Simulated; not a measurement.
# Worked example: the barrier

An elementary step of C2H7BS, singlet (C₂H₇BS ([CH3][CH2][BH][SH]) → BHS ([BH][S]) + C₂H₆ (CC); bonds formed: C2–H5; bonds broken: B1–C2, S4–H5). “Start” is the structure reached by relaxing down from the saddle towards the reactants; PBE0-D4/def2-TZVP structures. The saddle:

| atom | x (Å) | y (Å) | z (Å) |
| --- | --- | --- | --- |
| B1 | -0.4176 | 0.1708 | 1.3680 |
| C2 | 0.6389 | -0.0211 | -0.0386 |
| C3 | -0.2625 | -0.4101 | -1.1972 |
| S4 | -0.5241 | 1.7264 | 2.0847 |
| H5 | 0.3509 | 1.0521 | 0.7197 |
| H6 | -0.9171 | -0.8959 | 1.5570 |
| H7 | 1.2448 | -0.8385 | 0.3592 |
| H8 | 1.3683 | 0.7381 | -0.3675 |
| H9 | -0.9467 | -1.2109 | -0.9128 |
| H10 | -0.8628 | 0.4421 | -1.5230 |
| H11 | 0.3279 | -0.7527 | -2.0495 |

Computed with an electronic-structure code (basis: def2-TZVPP and def2-QZVPP); correlated methods freeze the cores.

Energies in eV:

| quantity | saddle | start |
| --- | --- | --- |
| Hartree–Fock, triple zeta (X = 3) | -13659.98237 | -13663.01946 |
| Hartree–Fock, quadruple zeta (X = 4) | -13660.42505 | -13663.45795 |
| MP2 correlation, X = 3 | -18.09861 | -17.27111 |
| MP2 correlation, X = 4 | -19.31016 | -18.46493 |
| CCSD(T) correlation, X = 3 | -20.18668 | -19.49504 |

Problem. Work out the barrier at the basis limit: extrapolate Hartree–Fock as E(X) = E∞ + A exp(−7.88 √X) and the MP2 correlation as E(X) = E∞ + B X^−2.97 (the exponents that Neese and Valeev fitted for def2-TZVPP and QZVPP), then add CCSD(T) − MP2 in triple zeta.

Solution. Each step is linear, so take the differences first (saddle − start): Hartree–Fock 3.03709 (X = 3) and 3.03290 (X = 4); MP2 correlation -0.82750 and -0.84523; CCSD(T) correlation -0.69164.
Two points give E∞ = E(4) + w [E(4) − E(3)], with w = 1/(exp(7.88 (2 − √3)) − 1) = 0.1377 for Hartree–Fock and w = 1/((4/3)^2.97 − 1) = 0.7407 for the correlation.
Hartree–Fock: 3.03290 + 0.1377 × (-0.00419) = 3.0323 eV.
MP2 correlation: -0.84523 + 0.7407 × (-0.01773) = -0.8584 eV.
CCSD(T) − MP2: -0.69164 − (-0.82750) = 0.1359 eV.
Sum: 3.0323 + (-0.8584) + 0.1359 = 2.3098 eV, or 53.27 kcal/mol. Plain CCSD(T) in triple zeta gives 2.3455 eV, so the larger basis shifts the result by -0.0357 eV.

T1 diagnostic: at most 0.016.

Labels in which every atom is bracketed show which atoms are joined, not bond orders.

For scale, one of the runs: CCSD(T)/def2-TZVPP, 233 basis functions, launched by `dft run in.yaml --threads 4 --pin off --events-out ev --progress --plain --max-ram 9574MiB`. Time: 85 s of wall clock on 4 CPU threads of an Arm Neoverse V1; the host was shared. Peak host memory: 4.1 GiB.
